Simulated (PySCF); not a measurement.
PySCF job for Si(Cl)(OMe) (CH3ClOSi), SMILES CO[Si]Cl (connectivity only; charge and spin as stated), neutral, multiplicity 1, ωB97X/def2-TZVPD. Geometry optimised at ωB97X-D3(BJ)/def2-SVP. One conformer was computed; it need not be the lowest.

```python
import numpy as np
from pyscf import gto, scf, dft, lo
from pyscf.data import radii
from pyscf.prop.polarizability import rks as pol

mol = gto.M(
    atom='''
    Si    1.11301387   -0.19808379   -0.00000000
    Cl   -0.60045527   -1.44746631    0.00000000
    O     0.43726592    1.30106235   -0.00000000
    C    -0.87245429    1.83490373    0.00000000
    H    -1.62913931    1.03504761   -0.00000000
    H    -1.00435846    2.46356578    0.89420070
    H    -1.00435847    2.46356578   -0.89420070
    ''',
    basis='def2-TZVPD',
    charge=0,
    spin=0,
    symmetry=True,
    max_memory=1600,
    verbose=4,
)
mf = dft.RKS(mol, xc='wb97x').density_fit(auxbasis='def2-universal-jkfit')
mf.grids.level = 3
mf.conv_tol = 1e-10
mf.max_cycle = 100
mf.kernel()
mf.analyze()

# [left out here: the lines that compute and print the populations, bond orders and multipoles]
```

Program output:

```
PySCF version 2.14.0

[INPUT] verbose = 4
[INPUT] num. atoms = 7
[INPUT] num. electrons = 48
[INPUT] charge = 0
[INPUT] spin (= nelec alpha-beta = 2S) = 0
[INPUT] symmetry True subgroup None
[INPUT] Mole.unit = angstrom
[INPUT] Symbol           X                Y                Z      unit          X                Y                Z       unit  Magmom
[INPUT]  1 Si     1.113013870000  -0.198083790000   0.000000000000 AA    2.103291387142  -0.374324112816   0.000000000000 Bohr   0.0
[INPUT]  2 Cl    -0.600455270000  -1.447466310000   0.000000000000 AA   -1.134696010352  -2.735314900435   0.000000000000 Bohr   0.0
[INPUT]  3 O      0.437265920000   1.301062350000   0.000000000000 AA    0.826312832406   2.458651512483   0.000000000000 Bohr   0.0
[INPUT]  4 C     -0.872454290000   1.834903730000   0.000000000000 AA   -1.648699664302   3.467465514643   0.000000000000 Bohr   0.0
[INPUT]  5 H     -1.629139310000   1.035047610000   0.000000000000 AA   -3.078627114663   1.955956508786   0.000000000000 Bohr   0.0
[INPUT]  6 H     -1.004358460000   2.463565780000   0.894200700000 AA   -1.897962420290   4.655464614051   1.689794423394 Bohr   0.0
[INPUT]  7 H     -1.004358470000   2.463565780000  -0.894200700000 AA   -1.897962439187   4.655464614051  -1.689794423394 Bohr   0.0

nuclear repulsion = 200.091242005718
point group symmetry = Cs
symmetry origin: [-1.18107874e-09  7.87385971e-10  0.00000000e+00]
symmetry axis x: [ 1.00000000e+00 -1.14994671e-09  2.73945646e-10]
symmetry axis y: [-1.14994671e-09 -1.00000000e+00 -1.40431514e-17]
symmetry axis z: [-2.73945646e-10  1.38708034e-17  1.00000000e+00]
num. orbitals of irrep A' = 128
num. orbitals of irrep A" = 65
number of shells = 73
number of NR pGTOs = 281
number of NR cGTOs = 193
basis = def2-TZVPD
ecp = {}


[settings echo left out]
init E= -865.075591756389
HOMO (A') = -0.287657936054174  LUMO (A") = -0.0630058464443266  gap/eV = 6.11309
 [note: these are from the initial guess; at convergence HOMO = -0.3615 and LUMO = 0.0032 hartree]
cycle= 1 E= -864.820365450965  delta_E= 0.255  |g|= 0.688  |ddm|= 1.99
[...]
MO #146 (A' #96), energy= 2.56940008899745 occ= 0
MO #147 (A' #97), energy= 2.59960658409211 occ= 0
MO #148 (A' #98), energy= 2.65529910527403 occ= 0
MO #149 (A' #99), energy= 2.67371780525123 occ= 0
MO #150 (A" #51), energy= 2.68006774248093 occ= 0
MO #151 (A' #100), energy= 2.74571667089099 occ= 0
MO #152 (A" #52), energy= 2.74690002438404 occ= 0
MO #153 (A' #101), energy= 2.83950040191042 occ= 0
MO #154 (A' #102), energy= 2.96738426656962 occ= 0
MO #155 (A' #103), energy= 3.01515848948397 occ= 0
MO #156 (A" #53), energy= 3.07884718365222 occ= 0
MO #157 (A' #104), energy= 3.20918356825447 occ= 0
MO #158 (A" #54), energy= 3.33533226225554 occ= 0
MO #159 (A' #105), energy= 3.37390689334106 occ= 0
MO #160 (A" #55), energy= 3.43171921518655 occ= 0
MO #161 (A' #106), energy= 3.43633482760256 occ= 0
MO #162 (A" #56), energy= 3.4990527306801 occ= 0
MO #163 (A' #107), energy= 3.59940298200502 occ= 0
MO #164 (A' #108), energy= 3.67925365662325 occ= 0
MO #165 (A' #109), energy= 3.70573406752715 occ= 0
MO #166 (A" #57), energy= 3.74607602113807 occ= 0
MO #167 (A' #110), energy= 3.80774819101082 occ= 0
MO #168 (A" #58), energy= 4.38972257841364 occ= 0
MO #169 (A' #111), energy= 4.39836813979641 occ= 0
MO #170 (A' #112), energy= 4.55212970323561 occ= 0
MO #171 (A' #113), energy= 4.73938199829683 occ= 0
MO #172 (A" #59), energy= 5.27056496249938 occ= 0
MO #173 (A' #114), energy= 5.30103167751356 occ= 0
MO #174 (A' #115), energy= 5.45044060117479 occ= 0
MO #175 (A" #60), energy= 5.46528968782574 occ= 0
MO #176 (A" #61), energy= 5.86933376996627 occ= 0
MO #177 (A' #116), energy= 5.89314835791285 occ= 0
MO #178 (A' #117), energy= 6.20087028128966 occ= 0
MO #179 (A" #62), energy= 6.27499682518035 occ= 0
MO #180 (A' #118), energy= 6.49429535209845 occ= 0
MO #181 (A" #63), energy= 6.6035339445242 occ= 0
MO #182 (A' #119), energy= 6.67772483048063 occ= 0
MO #183 (A' #120), energy= 6.770296215211 occ= 0
MO #184 (A" #64), energy= 6.89618377795466 occ= 0
MO #185 (A' #121), energy= 7.10503999954533 occ= 0
MO #186 (A' #122), energy= 7.40626805564133 occ= 0
MO #187 (A" #65), energy= 10.9029721239439 occ= 0
MO #188 (A' #123), energy= 10.9288698050537 occ= 0
MO #189 (A' #124), energy= 11.0441927665855 occ= 0
MO #190 (A' #125), energy= 11.3768191879068 occ= 0
MO #191 (A' #126), energy= 22.4991574910304 occ= 0
MO #192 (A' #127), energy= 25.4393103230441 occ= 0
MO #193 (A' #128), energy= 44.0803372467697 occ= 0
 ** Mulliken pop on meta-lowdin orthogonal AOs  **
 ** Mulliken pop  **
pop of  0 Si 1s           1.99999
pop of  0 Si 2s           1.99970
pop of  0 Si 3s           1.67512
pop of  0 Si 4s           0.00724
pop of  0 Si 5s           0.00072
pop of  0 Si 6s           0.00036
pop of  0 Si 2px          1.99987
pop of  0 Si 2py          1.99985
pop of  0 Si 2pz          1.99982
pop of  0 Si 3px          0.83070
pop of  0 Si 3py          0.44414
pop of  0 Si 3pz          0.29452
pop of  0 Si 4px          0.00430
pop of  0 Si 4py          0.00911
pop of  0 Si 4pz          0.00219
pop of  0 Si 5px          0.00049
pop of  0 Si 5py          0.00236
pop of  0 Si 5pz          0.00010
pop of  0 Si 6px          0.00008
pop of  0 Si 6py          0.00015
pop of  0 Si 6pz          0.00001
pop of  0 Si 3dxy         0.01318
pop of  0 Si 3dyz         0.01421
pop of  0 Si 3dz^2        0.01132
pop of  0 Si 3dxz         0.00774
pop of  0 Si 3dx2-y2      0.01086
pop of  0 Si 4dxy         0.00204
pop of  0 Si 4dyz         0.00070
pop of  0 Si 4dz^2        0.00013
pop of  0 Si 4dxz         0.00019
pop of  0 Si 4dx2-y2      0.00104
pop of  0 Si 5dxy         0.00108
pop of  0 Si 5dyz         0.00017
pop of  0 Si 5dz^2        0.00032
pop of  0 Si 5dxz         0.00003
pop of  0 Si 5dx2-y2      0.00093
pop of  0 Si 4f-3         0.00075
pop of  0 Si 4f-2         0.00064
pop of  0 Si 4f-1         0.00013
pop of  0 Si 4f+0         0.00057
pop of  0 Si 4f+1         0.00041
pop of  0 Si 4f+2         0.00012
pop of  0 Si 4f+3         0.00077
pop of  1 Cl 1s           1.99999
pop of  1 Cl 2s           1.99974
pop of  1 Cl 3s           1.86806
pop of  1 Cl 4s           0.00202
pop of  1 Cl 5s           0.00122
pop of  1 Cl 6s           0.00048
pop of  1 Cl 2px          1.99992
pop of  1 Cl 2py          1.99993
pop of  1 Cl 2pz          1.99993
pop of  1 Cl 3px          1.72931
pop of  1 Cl 3py          1.82686
pop of  1 Cl 3pz          1.88071
pop of  1 Cl 4px          0.00215
pop of  1 Cl 4py          0.00097
pop of  1 Cl 4pz          0.00065
pop of  1 Cl 5px          0.00094
pop of  1 Cl 5py          0.00034
pop of  1 Cl 5pz          0.00026
pop of  1 Cl 6px          0.00032
pop of  1 Cl 6py          0.00029
pop of  1 Cl 6pz          0.00034
pop of  1 Cl 7px          0.00010
pop of  1 Cl 7py          0.00015
pop of  1 Cl 7pz          0.00007
pop of  1 Cl 3dxy         0.00751
pop of  1 Cl 3dyz         0.00162
pop of  1 Cl 3dz^2        0.00261
pop of  1 Cl 3dxz         0.00240
pop of  1 Cl 3dx2-y2      0.00340
pop of  1 Cl 4dxy         0.00048
pop of  1 Cl 4dyz         0.00021
pop of  1 Cl 4dz^2        0.00040
pop of  1 Cl 4dxz         0.00037
pop of  1 Cl 4dx2-y2      0.00036
pop of  1 Cl 5dxy         0.00031
pop of  1 Cl 5dyz         0.00008
pop of  1 Cl 5dz^2        0.00023
pop of  1 Cl 5dxz         0.00009
pop of  1 Cl 5dx2-y2      0.00021
pop of  1 Cl 4f-3         0.00053
pop of  1 Cl 4f-2         0.00017
pop of  1 Cl 4f-1         0.00010
pop of  1 Cl 4f+0         0.00009
pop of  1 Cl 4f+1         0.00018
pop of  1 Cl 4f+2         0.00003
pop of  1 Cl 4f+3         0.00029
pop of  2 O 1s            1.99996
pop of  2 O 2s            1.59415
pop of  2 O 3s            0.00214
pop of  2 O 4s            0.00171
pop of  2 O 5s            0.00142
pop of  2 O 6s            0.00052
pop of  2 O 2px           1.49336
pop of  2 O 2py           1.67597
pop of  2 O 2pz           1.76218
pop of  2 O 3px           0.00282
pop of  2 O 3py           0.00347
pop of  2 O 3pz           0.00380
pop of  2 O 4px           0.00082
pop of  2 O 4py           0.00202
pop of  2 O 4pz           0.00169
pop of  2 O 5px           0.00108
pop of  2 O 5py           0.00083
pop of  2 O 5pz           0.00129
pop of  2 O 3dxy          0.00159
pop of  2 O 3dyz          0.00209
pop of  2 O 3dz^2         0.00169
pop of  2 O 3dxz          0.00017
pop of  2 O 3dx2-y2       0.00325
pop of  2 O 4dxy          0.00027
pop of  2 O 4dyz          0.00056
pop of  2 O 4dz^2         0.00065
pop of  2 O 4dxz          0.00028
pop of  2 O 4dx2-y2       0.00078
pop of  2 O 5dxy          0.00041
pop of  2 O 5dyz          0.00006
pop of  2 O 5dz^2         0.00054
pop of  2 O 5dxz          0.00034
pop of  2 O 5dx2-y2       0.00033
pop of  2 O 4f-3          0.00033
pop of  2 O 4f-2          0.00016
pop of  2 O 4f-1          0.00017
pop of  2 O 4f+0          0.00016
pop of  2 O 4f+1          0.00016
pop of  2 O 4f+2          0.00000
pop of  2 O 4f+3          0.00037
pop of  3 C 1s            1.99991
pop of  3 C 2s            1.01541
pop of  3 C 3s            0.00264
pop of  3 C 4s            0.00094
pop of  3 C 5s            0.00034
pop of  3 C 6s            0.00024
pop of  3 C 2px           0.82645
pop of  3 C 2py           1.09547
pop of  3 C 2pz           1.14779
pop of  3 C 3px           0.00355
pop of  3 C 3py           0.00223
pop of  3 C 3pz           0.00229
pop of  3 C 4px           0.00067
pop of  3 C 4py           0.00054
pop of  3 C 4pz           0.00010
pop of  3 C 3dxy          0.00259
pop of  3 C 3dyz          0.00174
pop of  3 C 3dz^2         0.00152
pop of  3 C 3dxz          0.00206
pop of  3 C 3dx2-y2       0.00217
pop of  3 C 4dxy          0.00020
pop of  3 C 4dyz          0.00028
pop of  3 C 4dz^2         0.00019
pop of  3 C 4dxz          0.00011
pop of  3 C 4dx2-y2       0.00039
pop of  3 C 5dxy          0.00015
pop of  3 C 5dyz          0.00020
pop of  3 C 5dz^2         0.00011
pop of  3 C 5dxz          0.00021
pop of  3 C 5dx2-y2       0.00045
pop of  3 C 4f-3          0.00047
pop of  3 C 4f-2          0.00006
pop of  3 C 4f-1          0.00122
pop of  3 C 4f+0          0.00001
pop of  3 C 4f+1          0.00007
pop of  3 C 4f+2          0.00002
pop of  3 C 4f+3          0.00025
pop of  4 H 1s            0.87791
pop of  4 H 2s            0.00355
pop of  4 H 3s            0.00235
pop of  4 H 2px           0.00107
pop of  4 H 2py           0.00082
pop of  4 H 2pz           0.00021
pop of  4 H 3px           0.00035
pop of  4 H 3py           0.00079
pop of  4 H 3pz           0.00058
pop of  5 H 1s            0.87053
pop of  5 H 2s            0.00413
pop of  5 H 3s            0.00231
pop of  5 H 2px           0.00050
pop of  5 H 2py           0.00057
pop of  5 H 2pz           0.00084
pop of  5 H 3px           0.00077
pop of  5 H 3py           0.00060
pop of  5 H 3pz           0.00035
pop of  6 H 1s            0.87053
pop of  6 H 2s            0.00413
pop of  6 H 3s            0.00231
pop of  6 H 2px           0.00050
pop of  6 H 2py           0.00057
pop of  6 H 2pz           0.00084
pop of  6 H 3px           0.00077
pop of  6 H 3py           0.00060
pop of  6 H 3pz           0.00035
 [note: PySCF takes these on meta-Lowdin orbitals]
 ** Mulliken atomic charges  **
charge of    0Si =      0.66189
charge of    1Cl =     -0.33643
charge of    2O =     -0.56355
charge of    3C =     -0.11307
charge of    4H =      0.11237
charge of    5H =      0.11940
charge of    6H =      0.11940
Dipole moment(X, Y, Z, Debye): -0.48694,  1.52523, -0.00000
Mulliken charges [ 0.1523 -0.2829 -0.0736 -0.5112  0.2276  0.2439  0.2439] spin [0. 0. 0. 0. 0. 0. 0.]
lowdin charges [ 0.3913  0.0904 -0.5184 -0.1828  0.04    0.0897  0.0897] spin [0. 0. 0. 0. 0. 0. 0.]
meta_lowdin charges [ 0.6619 -0.3364 -0.5635 -0.1131  0.1124  0.1194  0.1194] spin [0. 0. 0. 0. 0. 0. 0.]
IAO charges [ 0.7199 -0.3592 -0.6048 -0.1963  0.1396  0.1504  0.1504] spin [0. 0. 0. 0. 0. 0. 0.]
bond order Si1-Cl2: Mayer 1.048, Wiberg (Lowdin) 2.067
bond order Si1-O3: Mayer 0.881, Wiberg (Lowdin) 2.052
bond order Cl2-O3: Mayer -0.015, Wiberg (Lowdin) 0.376
bond order Si1-C4: Mayer 0.023, Wiberg (Lowdin) 0.282
bond order Cl2-C4: Mayer -0.009, Wiberg (Lowdin) 0.139
bond order O3-C4: Mayer 0.741, Wiberg (Lowdin) 1.895
bond order Cl2-H5: Mayer 0.024, Wiberg (Lowdin) 0.119
bond order O3-H5: Mayer -0.002, Wiberg (Lowdin) 0.174
bond order C4-H5: Mayer 0.918, Wiberg (Lowdin) 0.848
bond order O3-H6: Mayer 0.010, Wiberg (Lowdin) 0.185
bond order C4-H6: Mayer 0.955, Wiberg (Lowdin) 0.860
bond order H5-H6: Mayer 0.017, Wiberg (Lowdin) 0.106
bond order O3-H7: Mayer 0.010, Wiberg (Lowdin) 0.185
bond order C4-H7: Mayer 0.955, Wiberg (Lowdin) 0.860
bond order H5-H7: Mayer 0.017, Wiberg (Lowdin) 0.106
bond order H6-H7: Mayer -0.003, Wiberg (Lowdin) 0.108
dipole / D [-0.4869  1.5252 -0.    ] traceless quadrupole (Buckingham) / D A [[-1.3412 -4.4977  0.    ]
 [-4.4977 -1.0153 -0.    ]
 [ 0.     -0.      2.3565]]
ESP charges [ 0.1304 -0.1329 -0.1565 -0.1458  0.0939  0.1055  0.1055]
Isotropic polarizability 60.7793033111
Polarizability anisotropy 15.6649399052
 [note: in bohr^3; this anisotropy is taken from the diagonal elements only and leaves out the xy element, 1.51]
```

Self-consistency was reached.

Cost: about 70 core-seconds (a rough figure).
